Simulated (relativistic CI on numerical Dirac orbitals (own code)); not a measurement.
# Inner-shell lines of P I

Method of calculation: Dirac-Coulomb-Breit CI, separate exchange-only KLI orbitals for each configuration, a model potential for QED, valence Slater integrals scaled by 0.9 (own radial code, finite nucleus).

Configurations in the expansion (outside the closed core 1s2 2s2): 2p6.3s2.3p3, 2p5.3s2.3p3.3d, 2p5.3s2.3p3.4s, 2p5.3s2.3p3.4d, 2p6.3s.3p4, 2p5.3s.3p4.4s. Levels of other configurations are missing.

The table holds the strongest lines. The upper levels have an inner-shell vacancy. Auger decay, open to those above the ionisation limit, is not computed, and radiative decays to configurations outside the model are missing too. Absolute energies can be off by a few tenths of a per cent, so close lines can change order. LS names give the leading component, which can be well under half, for lower levels too. Brackets number the levels in order of energy.

| λ (Å) | Upper | Lower | A (s⁻¹) | gA (s⁻¹) |
| --- | --- | --- | --- | --- |
| 91.1694 | 2p5.3s2.3p3.3d 2F_7/2 [135] | 2p6.3s2.3p3 2D°_5/2 [3] | 1.24e+09 | 9.88e+09 |
| 91.0397 | 2p5.3s2.3p3.3d 4D_5/2 [57] | 2p6.3s2.3p3 4S°_3/2 [1] | 2.03e+09 | 1.22e+10 |
| 90.7204 | 2p5.3s2.3p3.3d 2P_3/2 [289] | 2p6.3s2.3p3 2P°_3/2 [5] | 3.05e+09 | 1.22e+10 |
| 90.6898 | 2p5.3s2.3p3.3d 4D_3/2 [85] | 2p6.3s2.3p3 4S°_3/2 [1] | 2.41e+09 | 9.65e+09 |
| 90.6832 | 2p5.3s2.3p3.4d 4P_5/2 [86] | 2p6.3s2.3p3 4S°_3/2 [1] | 5.88e+09 | 3.53e+10 |
| 90.6109 | 2p5.3s2.3p3.3d 4P_3/2 [90] | 2p6.3s2.3p3 4S°_3/2 [1] | 4.06e+09 | 1.62e+10 |
| 90.5701 | 2p5.3s2.3p3.3d 4P_1/2 [95] | 2p6.3s2.3p3 4S°_3/2 [1] | 8.68e+09 | 1.74e+10 |
| 90.5382 | 2p5.3s2.3p3.4d 4F_3/2 [97] | 2p6.3s2.3p3 4S°_3/2 [1] | 2.40e+09 | 9.61e+09 |
| 90.5304 | 2p5.3s2.3p3.4d 2G_7/2 [222] | 2p6.3s2.3p3 2D°_5/2 [3] | 1.19e+09 | 9.51e+09 |
| 90.5132 | 2p5.3s2.3p3.4d 4P_5/2 [226] | 2p6.3s2.3p3 2D°_3/2 [2] | 2.31e+09 | 1.39e+10 |
| 90.4932 | 2p5.3s2.3p3.4d 4F_7/2 [231] | 2p6.3s2.3p3 2D°_5/2 [3] | 1.09e+09 | 8.76e+09 |
| 90.4736 | 2p5.3s2.3p3.3d 4D_5/2 [102] | 2p6.3s2.3p3 4S°_3/2 [1] | 3.74e+09 | 2.24e+10 |
| 90.4544 | 2p5.3s2.3p3.3d 2F_5/2 [319] | 2p6.3s2.3p3 2P°_3/2 [5] | 1.55e+09 | 9.29e+09 |
| 90.4483 | 2p5.3s2.3p3.4d 2D_3/2 [239] | 2p6.3s2.3p3 2D°_5/2 [3] | 2.41e+09 | 9.65e+09 |
| 90.3934 | 2p5.3s2.3p3.4d 4P_5/2 [244] | 2p6.3s2.3p3 2D°_5/2 [3] | 2.86e+09 | 1.72e+10 |
| 90.3899 | 2p5.3s2.3p3.4d 2D_3/2 [245] | 2p6.3s2.3p3 2D°_3/2 [2] | 5.71e+09 | 2.28e+10 |
| 90.349 | 2p5.3s2.3p3.4d 2D_3/2 [250] | 2p6.3s2.3p3 2D°_5/2 [3] | 3.02e+09 | 1.21e+10 |
| 90.3468 | 2p5.3s2.3p3.3d 2D_5/2 [251] | 2p6.3s2.3p3 2D°_5/2 [3] | 2.35e+09 | 1.41e+10 |
| 90.3119 | 2p5.3s2.3p3.4d 2P_1/2 [255] | 2p6.3s2.3p3 2D°_3/2 [2] | 7.42e+09 | 1.48e+10 |
| 90.3105 | 2p5.3s2.3p3.3d 2P_3/2 [256] | 2p6.3s2.3p3 2D°_5/2 [3] | 2.62e+09 | 1.05e+10 |
| 90.2816 | 2p5.3s2.3p3.3d 2D_5/2 [257] | 2p6.3s2.3p3 2D°_5/2 [3] | 3.02e+09 | 1.81e+10 |
| 90.228 | 2p5.3s2.3p3.4d 2F_5/2 [260] | 2p6.3s2.3p3 2D°_3/2 [2] | 1.97e+09 | 1.18e+10 |
| 90.2247 | 2p5.3s2.3p3.4d 4F_5/2 [116] | 2p6.3s2.3p3 4S°_3/2 [1] | 1.49e+09 | 8.93e+09 |
| 90.2143 | 2p5.3s2.3p3.4d 2F_7/2 [262] | 2p6.3s2.3p3 2D°_5/2 [3] | 3.32e+09 | 2.66e+10 |
| 90.173 | 2p5.3s2.3p3.3d 2P_3/2 [362] | 2p6.3s2.3p3 2P°_1/2 [4] | 2.21e+09 | 8.83e+09 |
| 90.0967 | 2p5.3s2.3p3.3d 2D_5/2 [273] | 2p6.3s2.3p3 2D°_3/2 [2] | 1.55e+09 | 9.30e+09 |
| 90.0608 | 2p5.3s2.3p3.4d 2D_5/2 [374] | 2p6.3s2.3p3 2P°_3/2 [5] | 2.41e+09 | 1.45e+10 |
| 90.0604 | 2p5.3s2.3p3.4d 2D_3/2 [375] | 2p6.3s2.3p3 2P°_3/2 [5] | 2.26e+09 | 9.05e+09 |
| 89.9824 | 2p5.3s2.3p3.4d 2F_5/2 [380] | 2p6.3s2.3p3 2P°_3/2 [5] | 1.73e+09 | 1.04e+10 |
| 89.9801 | 2p5.3s2.3p3.4d 2D_3/2 [290] | 2p6.3s2.3p3 2D°_3/2 [2] | 2.46e+09 | 9.86e+09 |
| 89.954 | 2p5.3s2.3p3.4d 2P_3/2 [382] | 2p6.3s2.3p3 2P°_3/2 [5] | 3.26e+09 | 1.30e+10 |
| 89.9515 | 2p5.3s2.3p3.4d 2P_3/2 [382] | 2p6.3s2.3p3 2P°_1/2 [4] | 2.39e+09 | 9.55e+09 |
| 89.9137 | 2p5.3s2.3p3.3d 2D_5/2 [300] | 2p6.3s2.3p3 2D°_5/2 [3] | 2.07e+09 | 1.24e+10 |
| 89.8169 | 2p5.3s2.3p3.4d 2P_3/2 [309] | 2p6.3s2.3p3 2D°_5/2 [3] | 4.97e+09 | 1.99e+10 |
| 89.8134 | 2p5.3s2.3p3.4d 2F_5/2 [310] | 2p6.3s2.3p3 2D°_3/2 [2] | 1.80e+09 | 1.08e+10 |

Timing: the run behind this took 2.6 s of wall time on one thread (processor not recorded).
